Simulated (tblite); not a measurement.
C₆H₄BF₃.
InChI=1S/C6H4BF3/c8-6-3-1-2-5(4-6)7(9)10/h1-4H

Computed values, GFN2-xTB/tblite, gas phase, harmonic and unscaled. Errors from tens to a few hundred cm⁻¹ against measured bands are possible.

Harmonic wavenumbers (cm⁻¹): 51.3, 112.1, 115.8, 222.6, 295.2, 335.1, 377.3, 435.1, 457.7, 489.1, 526.9, 592.7, 661.5, 679.9, 795.6, 880.9, 887.2, 904.3, 930.1, 991.1, 1090.6, 1117.1, 1175.1, 1206.0, 1250.6, 1272.8, 1296.1, 1318.6, 1418.2, 1458.3, 1570.5, 1592.6, 3092.1, 3103.5, 3109.9, 3112.1.

A = 2587, B = 833.9, C = 630.6 MHz; mass 144.036 u (most abundant isotopes); point group Cs, symmetry number 1.

Problem. Zero-point energy?

Solution. ½Σν̃ = 19463 cm⁻¹ = 55.65 kcal/mol.

Problem. Give the ideal-gas entropy at 298.15 K and 1 bar in the rigid-rotor, harmonic-oscillator model (classical rotation).

Solution. Translation 40.83, rotation 29.85, vibration 22.12: S = 92.8 cal/(mol K).

Problem. And Cp and H(298.15 K) − H(0)?

Solution. Cp = 33.38 cal/(mol K), of which vibrations give 25.43 (their classical limit is 36 R = 71.5); H(298.15 K) − H(0) = 6.00 kcal/mol without the zero-point energy, 3.63 from vibrations.

Problem. Which modes carry the vibrational entropy at 298.15 K?

Solution. 51.3 cm⁻¹: 4.77; 112.1 cm⁻¹: 3.23; 115.8 cm⁻¹: 3.17; 222.6 cm⁻¹: 1.94; 295.2 cm⁻¹: 1.44; 335.1 cm⁻¹: 1.24 cal/(mol K); the other 30 give 6.33 together.

Problem. How do the functions run with temperature in this model?

Solution. 
```
 T (K)  S (cal/(mol K))  Cp (cal/(mol K))  H − H(0) (kcal/mol)  G − H(0) (kcal/mol)  ln q(vib)
    50             58.6              11.5                 0.47                -2.46       0.34
   100             67.8              15.6                 1.14                -5.63       1.16
373.15            101.0              39.5                 8.74               -28.94       6.56
   500            113.8              48.0                14.31               -42.57       9.21
   750            135.5              58.8                27.80               -73.82      14.27
  1000            153.3              65.0                43.34              -110.00      18.94
```

q(vib) and H(0) count from the zero-point level.

Problem. What must be added to the electronic energy to get the Gibbs energy at 298.15 K and 1 bar?

Solution. ZPE + [H(298.15 K) − H(0)] − T·S = 55.65 + 6.00 − 27.67 = 33.98 kcal/mol.

Hindered rotation and anharmonicity are outside this model.

The run took 0.43 s of wall time on an Arm Neoverse V1 with one thread, no GPU, shared host with 32 logical CPUs at a one-minute load of 12. The figure is for the frequency step alone.

Conformer computed: `[F:1][B:2]([F:3])[c:4]1[cH:5][cH:6][cH:7][c:8]([F:9])[cH:10]1`: F1–B2–C4–C5 180°.
